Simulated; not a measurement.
Results of a calculation; reference values are marked as such.
Electron density at the nucleus (e/bohr^3) across the periodic table, ions of charge +1 in their NIST ground configurations, period by period with the f blocks last; some elements are not shown. Level of theory: Dirac Kohn-Sham, PBEsol, spin-unpolarised, spherical densities, finite nucleus; open shells fill j = l - 1/2 first; Fermi nuclear charge, rms radius of each element as measured or else 0.836 A^(1/3) + 0.57 fm (a radial shooting solver on a logarithmic mesh with Libxc functionals).

Li 13.7  Be 35.2  B 73.3  C 130  N 211  O 321  F 465  Ne 647
Mg 1.15e+03  Al 1.5e+03  Si 1.9e+03  P 2.38e+03  S 2.94e+03  Cl 3.58e+03  Ar 4.33e+03
K 5.18e+03  Ca 6.15e+03  Sc 7.24e+03  Ti 8.47e+03  V 9.86e+03  Cr 1.14e+04  Mn 1.31e+04  Fe 1.51e+04  Co 1.72e+04  Ni 1.96e+04  Cu 2.21e+04  Zn 2.5e+04  Ga 2.82e+04  Ge 3.17e+04  As 3.55e+04  Se 3.97e+04  Br 4.43e+04  Kr 4.93e+04
Rb 5.48e+04  Sr 6.09e+04  Zr 7.46e+04  Nb 8.24e+04  Mo 9.07e+04  Tc 1e+05  Ru 1.1e+05  Rh 1.21e+05  Pd 1.33e+05  Ag 1.45e+05  Cd 1.59e+05  In 1.75e+05  Sn 1.91e+05  Sb 2.09e+05  Te 2.28e+05  I 2.49e+05  Xe 2.71e+05
Cs 2.96e+05  Ba 3.22e+05  Lu 1.11e+06  Hf 1.21e+06  Ta 1.31e+06  W 1.42e+06  Re 1.54e+06  Os 1.67e+06  Ir 1.82e+06  Pt 1.97e+06  Au 2.14e+06  Hg 2.32e+06  Tl 2.52e+06  Pb 2.73e+06  Bi 2.97e+06  Po 3.21e+06  At 3.5e+06  Rn 3.75e+06
Fr 4.08e+06  Ra 4.43e+06  Lr 1.57e+07  Rf 1.72e+07  Db 1.88e+07  Sg 2.05e+07  Bh 2.24e+07  Hs 2.46e+07
La 3.51e+05  Ce 3.82e+05  Pr 4.16e+05  Nd 4.53e+05  Pm 4.92e+05  Sm 5.32e+05  Eu 5.78e+05  Gd 6.28e+05  Tb 6.86e+05  Dy 7.39e+05  Ho 8.04e+05  Er 8.72e+05  Tm 9.48e+05  Yb 1.03e+06
Ac 4.84e+06  Th 5.21e+06  Pa 5.72e+06  U 6.13e+06  Np 6.75e+06  Pu 7.23e+06  Am 7.87e+06  Cm 8.66e+06  Bk 9.44e+06  Cf 1.03e+07  Es 1.12e+07  Fm 1.22e+07  Md 1.33e+07  No 1.45e+07

Timing: 104 timed runs behind this took 0.04 to 5.3 s of wall time each (median 0.19 s), on one thread (processor not recorded).
